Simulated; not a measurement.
Values are calculated unless marked as measured or tabulated.
All-electron atom: a nucleus of charge 104.5 with 103 electrons in [Rn] 5f14 6d2 7s1.

Level of theory: Dirac Kohn-Sham, PBE, spin-unpolarised, spherical densities, point nucleus; open shells fill j = l - 1/2 first (a radial shooting solver on a logarithmic mesh with Libxc functionals).

Energy parts (eV):
part                       energy
total                 -1068941.35
kinetic                1441237.89
electron-nucleus      -2881974.15
Hartree                 388458.44
exchange-correlation    -16663.52

Orbitals (lengths in bohr, moments of r in powers of bohr; <r^-3> diverges for s and p1/2; r(max) is where P^2 peaks):
orbital,occ.,eigenvalue (eV),<r^-3>,<r^2>,<r>,r(max),small-component weight
1s1/2,2,-159799.6,-,0.0001770,0.01109,0.006236,1.74e-01
2s1/2,2,-31425.61,-,0.002552,0.04569,0.03929,4.22e-02
2p1/2,2,-30389.73,-,0.001702,0.03624,0.02681,4.23e-02
2p3/2,4,-22990.12,56720,0.002856,0.04837,0.03756,3.35e-02
3s1/2,2,-8249.384,-,0.01670,0.1201,0.1121,1.47e-02
3p1/2,2,-7785.500,-,0.01480,0.1120,0.1029,1.47e-02
3p3/2,4,-6024.169,14900,0.02081,0.1336,0.1240,1.20e-02
3d3/2,4,-5341.974,2686,0.01536,0.1143,0.09429,1.19e-02
3d5/2,6,-5017.460,1896,0.01691,0.1204,0.09960,1.14e-02
4s1/2,2,-2262.837,-,0.07566,0.2585,0.2484,5.60e-03
4p1/2,2,-2047.704,-,0.07438,0.2552,0.2436,5.48e-03
4p3/2,4,-1560.184,4217,0.09936,0.2957,0.2827,4.48e-03
4d3/2,4,-1235.638,732.9,0.09571,0.2883,0.2690,4.26e-03
4d5/2,6,-1151.902,500.5,0.1031,0.2995,0.2795,4.03e-03
4f5/2,6,-724.4335,132.5,0.09109,0.2804,0.2312,3.69e-03
4f7/2,8,-700.5816,121.6,0.09442,0.2857,0.2357,3.60e-03
5s1/2,2,-547.6596,-,0.3026,0.5200,0.5010,2.01e-03
5p1/2,2,-457.0418,-,0.3201,0.5336,0.5097,1.90e-03
5p3/2,4,-325.8838,1126,0.4278,0.6171,0.5860,1.50e-03
5d3/2,4,-197.0466,170.9,0.5044,0.6665,0.6143,1.27e-03
5d5/2,6,-177.9858,114.1,0.5468,0.6940,0.6374,1.18e-03
5f5/2,6,-33.2345,18.38,0.9879,0.9080,0.7255,7.18e-04
5f7/2,8,-30.0816,16.35,1.054,0.9361,0.7409,6.82e-04
6s1/2,2,-91.8254,-,1.417,1.126,1.034,5.09e-04
6p1/2,2,-63.5694,-,1.728,1.240,1.111,4.17e-04
6p3/2,4,-41.9744,169.5,2.567,1.509,1.327,2.78e-04
6d3/2,2,-13.8364,11.73,5.896,2.248,1.771,1.18e-04
6d5/2,0,-12.5950,7.185,6.741,2.403,1.888,1.02e-04
7s1/2,1,-15.9465,-,9.526,2.918,2.573,7.25e-05

The highest occupied level is 6d3/2 at -13.836 eV. The density falls to 0.001 e/bohr^3 at r = 4.26 bohr.

Cost: the calculation behind this took 0.25 s of wall time on one thread (processor not recorded).
